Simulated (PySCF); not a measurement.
[PySCF 2.14.0 with density-fitted response routines: PBE0/pcSseg-1 with gauge-including orbitals; geometry: GFN2-xTB; no solvent model; relativity neglected; one conformer; rapidly exchanging positions averaged]

Shifts are taken against calculated references (same method and geometry level): 1H (σref 31.72) and 13C (σref 186.93) vs TMS. Shifts are as computed. Against solution values, carbons near 30 ppm lie about +3 ppm off and those near 130 ppm about +5 ppm. Of 1211 compounds with measured shifts, 218 miss one by over three times the rms of a fit or turn the order of signals round; such compounds aren't used in these exercises. OH and NH positions are gas-phase values without hydrogen bonding to other molecules.

Question: Order these molecules by the shift of their most shielded carbon-bound hydrogen, lowest δ first.
A. C=CCC(=C=O)C(F)(F)F
B. C/C(=C/CO)O[SiH2]CF
C. C=C[P@@]1(=N[SiH3])C[C@H]1C

Answer: C (0.66 ppm, hydrogen on a three-membered-ring carbon), B (1.98 ppm, hydrogen on an allylic methyl carbon), A (3.01 ppm, hydrogen on an allylic sp3 CH2).

Question: Order these molecules by the shift of their most deshielded carbon, lowest δ first.
A. FC(F)(F)Cc1ccoc1
B. C=CCC(=C=O)C(F)(F)F
C. C/C(=C/CO)O[SiH2]CF

Answer: A (148.0 ppm, aromatic CH next to the ring oxygen), C (156.9 ppm, alkene carbon bearing oxygen), B (197.9 ppm, central carbon of a ketene).

Question: How many 13C and 1H signals does each give (equivalence by symmetry and fast rotation, but not about amide C–N or C=N bonds)? `C/C(=C/CO)O[SiH2]CF`, `C=C[P@@]1(=N[SiH3])C[C@H]1C`, `FC(F)(F)Cc1ccoc1`, `C=CCC(=C=O)C(F)(F)F`

Answer: C/C(=C/CO)O[SiH2]CF: 5 C, 6 H; C=C[P@@]1(=N[SiH3])C[C@H]1C: 5 C, 8 H; FC(F)(F)Cc1ccoc1: 6 C, 4 H; C=CCC(=C=O)C(F)(F)F: 6 C, 4 H.

Cost: 4 timed runs behind this (PBE0/pcSseg-1 NMR shielding; inputs of 15 to 20 atoms) took 25 to 37 s of wall time each, on one thread of Arm Neoverse V2 (where recorded). Some hosts were shared, so the times are rough.
